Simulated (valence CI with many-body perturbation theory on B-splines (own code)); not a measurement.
The numbers below are computed, except where a source is named.
## Hyperfine factors and g values of Mt LX

Method: valence CI with perturbative core correlation (CI+MBPT): four valence electrons over a frozen Dirac-Fock core [Kr] 4d10, radial functions for each j: 8 s, 8 p, 9 d, 9 f, 6 g, 3 h, 2 i, with the one-electron correlation potential Σ1 (screened to all orders), the two-electron term Σ2, the three-electron term Σ3, Breit, model QED; selected single and double excitations, second order for the rest, scaled by the run's own slope (own B-spline code, finite nucleus).

No measured spectrum was set against this ion. As an estimate, large intervals hold to a few tenths of a per cent, small ones and those within an open d or f shell to about a per cent. Only levels of the ground parity were solved; by the run's estimate the other parity begins above the list, which can be wrong where configurations are misplaced. The start configuration was taken from a lighter ion of the sequence.

A/g_I is the dipole constant over the nuclear g factor μ/I (μ in nuclear magnetons, uniformly magnetised nucleus), B/Q the quadrupole constant per barn. Both hold the static response of the core; the bare values leave it out. Large factors of s and p1/2 electrons are usually good to 5 to 10 %; those of open d and f shells near neutrality can be off by tens of per cent, and small factors of p3/2, d and f electrons come from cancelling terms and can be off by a factor of two or in sign, in half-filled shells by more. B is blank for J = 1/2, where it vanishes, and for nearly pure S terms. Energies count from the lowest level. Levels with J = 0 are left out.

Levels are named by their leading jj configuration (3d3/2^4 stands for four electrons in 3d with j = 3/2), which in mixed levels can hold well under half, so a name can repeat and another be missing. Letters in brackets count levels of one name in rising energy.

| Level | E (eV) | g | A/g_I (MHz) | A/g_I bare | B/Q (MHz/b) | B/Q bare |
| --- | --- | --- | --- | --- | --- | --- |
| (4f5/2^4) J=4 | 0.000 | 0.793 | 26700 | 26100 | -21600 | -19600 |
| (4f5/2^4) J=2 | 7.027 | 0.849 | 25700 | 25600 | 17700 | 16100 |
| (4f5/2^3 4f7/2) J=5 [a] | 33.155 | 0.947 | 20300 | 20500 | -15000 | -13700 |
| (4f5/2^3 4f7/2) J=4 [a] | 37.077 | 0.940 | 21400 | 21800 | -19400 | -17400 |
| (4f5/2^3 4f7/2) J=1 [a] | 38.959 | 0.279 | 50300 | 47400 | 4040 | 3580 |
| (4f5/2^3 4f7/2) J=6 [a] | 39.686 | 0.959 | 20300 | 20600 | 129 | -35.5 |
| (4f5/2^3 4f7/2) J=7 | 40.513 | 0.974 | 19900 | 20400 | 15000 | 13200 |
| (4f5/2^3 4f7/2) J=3 [a] | 40.868 | 0.935 | 21800 | 22200 | -19100 | -17100 |
| (4f5/2^3 4f7/2) J=8 | 41.068 | 0.985 | 19600 | 20200 | 30400 | 26700 |
| (4f5/2^3 4f7/2) J=2 [a] | 41.387 | 0.785 | 27700 | 27200 | -8420 | -7390 |
| (4f5/2^3 4f7/2) J=3 [b] | 42.380 | 1.070 | 15300 | 16200 | 21800 | 19500 |
| (4f5/2^3 4f7/2) J=2 [b] | 44.227 | 1.268 | 7840 | 9950 | -8830 | -8340 |
| (4f5/2^3 4f7/2) J=5 [b] | 46.884 | 1.035 | 17200 | 18000 | 4870 | 3840 |
| (4f5/2^3 4f7/2) J=4 [b] | 51.166 | 1.096 | 14600 | 15700 | 27500 | 24300 |
| (4f5/2^3 4f7/2) J=1 [b] | 54.600 | 1.490 | -4320 | -1600 | 7250 | 6400 |
| (4f5/2^3 4f7/2) J=4 [c] | 58.193 | 1.059 | 16300 | 17300 | 9240 | 8120 |
| (4f5/2^3 4f7/2) J=6 [b] | 58.218 | 1.033 | 17600 | 18400 | 31300 | 27600 |
| (4f5/2^3 4f7/2) J=5 [c] | 62.318 | 1.075 | 16200 | 17300 | 49100 | 44000 |
| (4f5/2^3 4f7/2) J=3 [c] | 62.369 | 1.116 | 13500 | 14700 | 5000 | 4260 |
| (4f5/2^3 4f7/2) J=2 [c] | 62.565 | 1.218 | 8480 | 10100 | 22600 | 20300 |
| (4f5/2^2 4f7/2^2) J=6 [a] | 70.054 | 1.020 | 17000 | 17500 | -8320 | -7590 |
| (4f5/2^2 4f7/2^2) J=7 [a] | 73.813 | 1.042 | 16600 | 17400 | 3010 | 2440 |
| (4f5/2^2 4f7/2^2) J=8 [a] | 75.297 | 1.051 | 16500 | 17400 | 15300 | 13200 |
| (4f5/2^2 4f7/2^2) J=4 [a] | 76.238 | 0.993 | 19200 | 19800 | -18900 | -16700 |
| (4f5/2^2 4f7/2^2) J=5 [a] | 76.428 | 1.077 | 14700 | 15500 | -7530 | -7030 |
| (4f5/2^2 4f7/2^2) J=2 [a] | 77.417 | 0.978 | 19400 | 19800 | 3320 | 2790 |
| (4f5/2^2 4f7/2^2) J=3 [a] | 77.937 | 0.961 | 20000 | 20300 | -14300 | -12800 |
| (4f5/2^2 4f7/2^2) J=1 [a] | 79.347 | 1.001 | 18900 | 19600 | -2550 | -2370 |
| (4f5/2^2 4f7/2^2) J=2 [b] | 79.674 | 1.322 | 3830 | 5870 | 2680 | 2380 |
| (4f5/2^2 4f7/2^2) J=9 | 79.755 | 1.027 | 17300 | 18100 | 43300 | 38500 |
| (4f5/2^2 4f7/2^2) J=8 [b] | 80.528 | 1.007 | 18100 | 18700 | 23000 | 20700 |
| (4f5/2^2 4f7/2^2) J=4 [b] | 81.081 | 1.200 | 9200 | 10700 | 5580 | 4540 |
| (4f5/2^2 4f7/2^2) J=6 [b] | 82.384 | 1.023 | 17500 | 18300 | 202 | 154 |
| (4f5/2^2 4f7/2^2) J=5 [b] | 82.458 | 1.026 | 17900 | 18700 | -5800 | -5190 |
| (4f5/2^2 4f7/2^2) J=2 [c] | 82.646 | 0.720 | 31500 | 30800 | 1610 | 1730 |
| (4f5/2^2 4f7/2^2) J=4 [c] | 82.988 | 1.086 | 13500 | 14300 | 17400 | 15600 |
| (4f5/2^2 4f7/2^2) J=3 [b] | 83.797 | 1.152 | 11000 | 12200 | 11100 | 9980 |
| (4f5/2^2 4f7/2^2) J=7 [b] | 83.864 | 1.029 | 17700 | 18500 | 14000 | 12500 |

Timing: the run behind this took 3.4 min (wall time) on one thread of Intel Xeon at 2.3 GHz. The host was shared, so the time is rough.
